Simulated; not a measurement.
Born–Oppenheimer molecular dynamics of GaH5SSi (8 atoms, charge 0, multiplicity 1). It starts at the highest image of a converged band, a first-order saddle point between two minima.

These are results of RKS PBE/def2-SVP, not measurements.

```json
{
 "ensemble": "NVE (velocity Verlet)",
 "time step": "0.5 fs",
 "steps asked": "200",
 "starting velocities drawn for": "300 K",
 "seed": "7865"
}
```

Frames 5 fs apart, positions in Å, forces in eV/Å.

Velocities at 10.0 fs (Å/ps):

```
Ga 1.93 0.43 0.46
Si -2.02 2.16 0.28
S -1.80 -1.31 -0.74
H -0.69 -33.54 -43.60
H -5.96 1.57 11.79
H -7.55 11.91 9.80
H -1.68 -21.44 19.44
H -4.33 -7.05 -13.54
```

```xyz
8
Properties=species:S:1:pos:R:3:forces:R:3 time_fs=10.0 energy_less_start_eV=-0.043 T=357
Ga -1.315 -0.458 -0.838 0.04 1.21 1.39
Si 0.715 0.491 0.693 -0.94 -0.65 -0.32
S -0.295 -1.872 -2.026 0.61 -0.18 -0.13
H 0.465 -0.904 -0.933 -0.05 -0.70 -0.68
H -2.458 0.381 -0.119 -0.11 -0.30 -0.41
H 2.159 0.134 0.773 0.30 0.02 -0.11
H 0.461 1.937 0.583 0.18 0.74 -0.08
H 0.084 0.110 1.993 -0.03 -0.14 0.34
8
Properties=species:S:1:pos:R:3:forces:R:3 time_fs=15.0 energy_less_start_eV=-0.490 T=930
Ga -1.305 -0.453 -0.832 0.24 2.06 2.26
Si 0.701 0.498 0.692 -1.36 -0.37 -0.31
S -0.301 -1.880 -2.030 -0.77 -1.80 -1.89
H 0.483 -1.168 -1.240 1.75 0.20 0.43
H -2.500 0.341 -0.122 -0.24 -0.46 -0.59
H 2.166 0.189 0.806 0.09 -0.07 -0.20
H 0.467 1.966 0.672 0.18 0.48 0.03
H 0.056 0.056 1.981 0.11 -0.03 0.27
8
Properties=species:S:1:pos:R:3:forces:R:3 time_fs=20.0 energy_less_start_eV=-1.031 T=1627
Ga -1.294 -0.441 -0.820 1.51 1.41 1.73
Si 0.675 0.502 0.690 -1.22 0.95 0.40
S -0.314 -1.899 -2.048 0.90 -0.61 -0.55
H 0.872 -1.406 -1.476 -0.84 -0.52 -0.57
H -2.599 0.200 -0.257 -0.44 -0.24 -0.37
H 2.187 0.227 0.790 -0.50 -0.12 -0.31
H 0.513 2.090 0.762 0.19 -1.11 -0.01
H 0.056 -0.003 2.024 0.39 0.23 -0.31
8
Properties=species:S:1:pos:R:3:forces:R:3 time_fs=25.0 energy_less_start_eV=-1.143 T=1774
Ga -1.278 -0.425 -0.801 1.43 0.97 1.22
Si 0.638 0.513 0.690 -1.13 0.12 0.09
S -0.322 -1.927 -2.072 2.37 -0.37 -0.24
H 1.167 -1.680 -1.749 -2.88 -0.22 -0.39
H -2.784 -0.007 -0.488 0.21 -0.30 -0.34
H 2.114 0.232 0.699 0.04 -0.38 -0.43
H 0.598 2.006 0.851 -0.13 0.18 -0.05
H 0.136 -0.016 2.015 0.08 -0.01 0.14
8
Properties=species:S:1:pos:R:3:forces:R:3 time_fs=30.0 energy_less_start_eV=-1.291 T=1965
Ga -1.258 -0.405 -0.778 0.73 0.31 0.42
Si 0.592 0.525 0.691 -0.60 -0.52 0.00
S -0.318 -1.957 -2.099 -4.47 -0.55 -0.72
H 0.935 -1.997 -2.099 3.58 0.50 0.57
H -2.913 -0.280 -0.794 1.08 -0.14 -0.08
H 2.038 0.154 0.507 -0.05 -0.30 -0.42
H 0.660 1.966 0.932 -0.19 0.90 -0.05
H 0.238 -0.032 2.034 -0.08 -0.18 0.27
8
Properties=species:S:1:pos:R:3:forces:R:3 time_fs=35.0 energy_less_start_eV=-1.282 T=1953
Ga -1.235 -0.384 -0.754 0.70 -0.51 -0.41
Si 0.542 0.533 0.692 0.40 0.48 0.72
S -0.332 -1.991 -2.131 0.93 -0.48 -0.58
H 1.104 -2.208 -2.339 -1.76 0.82 0.81
H -2.812 -0.582 -1.116 0.67 0.25 0.31
H 1.934 0.015 0.227 -0.77 0.26 0.06
H 0.676 2.078 0.992 -0.20 -0.96 -0.40
H 0.326 -0.079 2.095 0.02 0.13 -0.51
8
Properties=species:S:1:pos:R:3:forces:R:3 time_fs=40.0 energy_less_start_eV=-1.191 T=1834
Ga -1.209 -0.365 -0.731 0.83 -1.12 -0.93
Si 0.494 0.544 0.699 0.25 -0.29 0.05
S -0.346 -2.028 -2.166 0.77 0.08 -0.15
H 1.052 -2.245 -2.402 -1.21 0.57 0.68
H -2.565 -0.829 -1.372 -0.41 0.45 0.40
H 1.677 -0.073 -0.045 -0.12 0.38 0.29
H 0.647 2.020 0.968 -0.05 -0.03 -0.23
H 0.414 -0.106 2.062 -0.06 -0.04 -0.11
8
Properties=species:S:1:pos:R:3:forces:R:3 time_fs=45.0 energy_less_start_eV=-0.652 T=1140
Ga -1.181 -0.350 -0.711 -0.19 -1.78 -1.59
Si 0.448 0.553 0.706 -0.05 -0.85 -0.38
S -0.360 -2.064 -2.202 -2.78 0.92 0.73
H 0.904 -2.172 -2.332 2.95 -0.14 -0.01
H -2.398 -0.964 -1.526 -0.72 0.79 0.66
H 1.397 -0.076 -0.257 0.73 0.21 0.17
H 0.607 1.976 0.891 0.09 1.10 0.03
H 0.490 -0.145 2.008 -0.02 -0.24 0.38
8
Properties=species:S:1:pos:R:3:forces:R:3 time_fs=50.0 energy_less_start_eV=-0.313 T=705
Ga -1.154 -0.341 -0.697 -1.03 -2.29 -2.12
Si 0.402 0.556 0.711 0.92 0.77 0.12
S -0.385 -2.094 -2.232 2.86 1.05 0.86
H 1.154 -2.115 -2.244 -2.58 -0.05 0.11
H -2.396 -0.916 -1.529 -0.59 0.84 0.69
H 1.269 -0.021 -0.411 0.60 0.36 0.64
H 0.577 2.108 0.815 -0.16 -0.99 0.05
H 0.559 -0.223 2.013 -0.01 0.30 -0.35
8
Properties=species:S:1:pos:R:3:forces:R:3 time_fs=55.0 energy_less_start_eV=-0.830 T=1366
Ga -1.129 -0.340 -0.690 -1.56 -2.47 -2.42
Si 0.364 0.565 0.716 1.38 0.42 -0.10
S -0.394 -2.115 -2.257 -0.82 1.20 1.01
H 0.933 -2.070 -2.132 0.86 -0.05 0.14
H -2.533 -0.673 -1.371 -0.21 0.64 0.51
H 1.287 0.114 -0.424 0.49 0.22 0.61
H 0.515 2.068 0.755 -0.16 -0.19 0.31
H 0.625 -0.243 1.961 0.01 0.23 -0.04
8
Properties=species:S:1:pos:R:3:forces:R:3 time_fs=60.0 energy_less_start_eV=-1.097 T=1711
Ga -1.111 -0.347 -0.692 -2.30 -2.31 -2.60
Si 0.338 0.576 0.721 1.74 -0.32 -0.22
S -0.408 -2.128 -2.274 -0.26 1.43 1.30
H 0.917 -2.028 -1.962 -0.02 -0.07 -0.02
H -2.706 -0.282 -1.092 0.70 0.15 0.27
H 1.425 0.299 -0.301 0.36 -0.01 0.21
H 0.415 2.013 0.768 -0.23 1.23 0.48
H 0.694 -0.216 1.908 0.01 -0.10 0.59
8
Properties=species:S:1:pos:R:3:forces:R:3 time_fs=65.0 energy_less_start_eV=-0.951 T=1527
Ga -1.100 -0.362 -0.702 -2.42 -1.62 -2.19
Si 0.327 0.587 0.724 2.89 1.44 0.73
S -0.429 -2.130 -2.282 1.90 1.68 2.12
H 1.004 -2.001 -1.797 -2.38 -0.27 -0.85
H -2.724 0.140 -0.755 1.08 -0.53 -0.22
H 1.634 0.488 -0.114 -0.37 0.03 0.28
H 0.258 2.151 0.884 -0.29 -1.02 0.19
H 0.755 -0.192 1.963 -0.39 0.30 -0.07
```

Of the whole run (100 fs, mean temperature of the second half 1473 K): The conserved energy stayed within 0.37 meV per atom of its start (net change -0.13 meV per atom), so the integration is sound. The system heated up, since it started high on the potential surface and ran downhill. A run of 0.1 ps of so small a system gives no equilibrium averages. The orbitals stay closed-shell, which can raise the energy where a bond breaks towards radicals; this wasn't checked here.

Run time: 4.8 min on 2 threads of Arm Neoverse V1 (shared host), peak memory 0.13 GiB.
